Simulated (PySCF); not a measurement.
Cf(67+): fine-structure interval

Cf(67+) [Ar] 3d10 4s2 4p1 [4p1/2^1, M_J = 1/2] → Cf(67+) [Ar] 3d10 4s2 4p1 [4p3/2^1, M_J = 3/2], as a difference of total energies. Computed with PySCF 2.14 in an even-tempered Gaussian basis (15 s from 13 bohr⁻², ratio 2.8; 14 p from 17 bohr⁻², ratio 2.8; 8 d from 30 bohr⁻², ratio 2.8; 4 f from 68 bohr⁻², ratio 3), with the two-component X2C-1e Hamiltonian. Correlated levels: [Ne] frozen; the 70 highest virtual spinors dropped. "Screened" scales the spin-orbit matrix elements by Boettger's factors to mimic the two-electron term; Breit and QED terms are absent.

| method | fine-structure interval (cm⁻¹) |
| --- | --- |
| GHF (screened spin-orbit) | 3571100 |
| GMP2 (screened spin-orbit) | 3566700 |
| GHF (bare spin-orbit) | 3663500 |
